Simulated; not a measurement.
Results of a calculation; reference values are marked as such.
Ac74+, configuration [Ne] 3s2 3p3 (the NIST ground configuration).

Level of theory: non-relativistic Kohn-Sham, PBE, spin-polarised, spherical densities, point nucleus; open shells are filled with parallel spins first (spin-orbit coupling, left out, can overturn this in heavy ions); relativity is left out, which matters for an element this heavy (a radial shooting solver on a logarithmic mesh with Libxc functionals).

Energy parts (eV):
| part | energy |
|---|---|
| total | -458139.03 |
| kinetic | 458121.22 |
| electron-nucleus | -948098.89 |
| Hartree | 36681.07 |
| exchange-correlation | -4842.43 |

Orbitals (lengths in bohr, moments of r in powers of bohr; <r^-3> diverges for s and p1/2):
[
 {"orbital": "1s up", "occ.": "1", "eigenvalue (eV)": "-100295.0", "<r^-3>": "-"},
 {"orbital": "1s down", "occ.": "1", "eigenvalue (eV)": "-100281.9", "<r^-3>": "-"},
 {"orbital": "2s up", "occ.": "1", "eigenvalue (eV)": "-22377.44", "<r^-3>": "-"},
 {"orbital": "2s down", "occ.": "1", "eigenvalue (eV)": "-22367.49", "<r^-3>": "-"},
 {"orbital": "2p up", "occ.": "3", "eigenvalue (eV)": "-21917.01", "<r^-3>": "25940"},
 {"orbital": "2p down", "occ.": "3", "eigenvalue (eV)": "-21903.09", "<r^-3>": "25920"},
 {"orbital": "3s up", "occ.": "1", "eigenvalue (eV)": "-9337.173", "<r^-3>": "-"},
 {"orbital": "3s down", "occ.": "1", "eigenvalue (eV)": "-9294.766", "<r^-3>": "-"},
 {"orbital": "3p up", "occ.": "3", "eigenvalue (eV)": "-9160.207", "<r^-3>": "6960"},
 {"orbital": "3p down", "occ.": "0", "eigenvalue (eV)": "-9116.769", "<r^-3>": "6954"},
 {"orbital": "3d up", "occ.": "0", "eigenvalue (eV)": "-8887.584", "<r^-3>": "1282"},
 {"orbital": "3d down", "occ.": "0", "eigenvalue (eV)": "-8852.954", "<r^-3>": "1289"},
 {"orbital": "4s up", "occ.": "0", "eigenvalue (eV)": "-5079.934", "<r^-3>": "-"},
 {"orbital": "4s down", "occ.": "0", "eigenvalue (eV)": "-5064.758", "<r^-3>": "-"}
]

The highest occupied level is 3p up at -9160.2 eV. The spin density at the nucleus is -15.57 e/bohr^3 (1s -37.61, 2s -5.48, 3s 27.52). Virial ratio -V/T = 2.00004. For comparison, the ionisation energy in NIST's Atomic Spectra Database is 9440 eV (theoretical). In exact Kohn-Sham theory the highest level is minus the ionisation energy, but local and semilocal functionals leave it too shallow, through self-interaction and a potential that decays too fast; potentials with the right tail come closer. The density falls to 0.001 e/bohr^3 at r = 0.48 bohr. Spin moment in Bohr magnetons: 3. The electron density at the nucleus is 5.082e+05 e/bohr^3.

The run behind this needed 0.08 s (wall time) on one thread (processor not recorded).
